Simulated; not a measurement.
`O[Si](F)(Cl)Cl` + `CC(=O)O` → `CC(=O)O[Si](F)(Cl)Cl` + H₂O at 400 K and 1 bar (ligand exchange at the Si–O bond).

Computed with an electronic-structure code on PBE0-D4/def2-TZVP structures; ΔE is electronic, products minus reactants. CCSD(T)/CBS is the MP2 limit (def2-TZVPP, def2-QZVPP) plus CCSD(T) − MP2 in def2-TZVPP, frozen cores. This one scheme is used for every species. Each species was taken in one conformer, which may not be the lowest.

```csv
species,CCSD(T)/CBS energy (Eh),H − E (kJ/mol),S (J/(mol·K))
`O[Si](F)(Cl)Cl`,-1384.43664,84.5,369.3
`CC(=O)O`,-228.87529,185.0,309.7
`CC(=O)O[Si](F)(Cl)Cl`,-1536.92493,198.3,461.8
H₂O,-76.37941,69.8,198.6
```

H − E and S are ideal-gas, rigid-rotor, harmonic terms from PBE0-D4/def2-TZVP, for one conformer and one mirror image of each species. 1 Eh = 2625.50 kJ/mol, R = 8.31446 J/(mol·K).

Problem. By hand: ΔE, ΔH, ΔS and ΔG.

Solution. ΔE = (-1536.92493) + (-76.37941) − (-1384.43664) − (-228.87529) = 0.00759 Eh = 19.9 kJ/mol. Δ(H − E) = 198.3 + 69.8 − 84.5 − 185.0 = -1.4, so ΔH = 18.5 kJ/mol. ΔS = 461.8 + 198.6 − 369.3 − 309.7 = -18.6 J/(mol·K). ΔG = 18.5 − 400 × (-18.6)/1000 = 25.9 kJ/mol.

Problem. By hand: the equilibrium constant, and the temperature at which ΔG would vanish if ΔH and ΔS stayed fixed.

Solution. log₁₀ K = −ΔG/(RT ln 10) = -3.4. ΔH and −TΔS have one sign here, so there is no such temperature.

TΔS isn't small against ΔH here. A doubt of 5 kJ/mol in ΔE shifts log₁₀ K by 0.7 here. Other conformers and mirror images would add mixing entropy, several J/(mol·K) or more a flexible species. Modes under 60 cm⁻¹, often nearly free rotors, make the harmonic entropy too high. These are equilibria of isolated gas molecules and say nothing of rates. Largest T1 diagnostic: 0.015 (customary marks: 0.02 for closed shells, 0.045 for open ones).

Wall-clock times of runs on species here (3 to 11 atoms): CCSD(T)/def2-QZVPP single point, 1.4 s on 2 threads; MP2/def2-QZVPP single point (3 runs), 8.5 to 18 s each on 2 threads, plus one NVIDIA H100 GPU for one of the runs; CCSD(T)/def2-TZVPP single point (4 runs), 0.3 s to 1.7 min each on 2 threads, plus one NVIDIA H100 GPU for one of the runs; PBE0-D4/def2-TZVP vibrational analysis (4 runs), 0.8 s to 2.8 min each on 2 threads, plus one NVIDIA H100 GPU for one of the runs. The processor wasn't recorded. Some GPUs were shared with other jobs. The program was a development build.
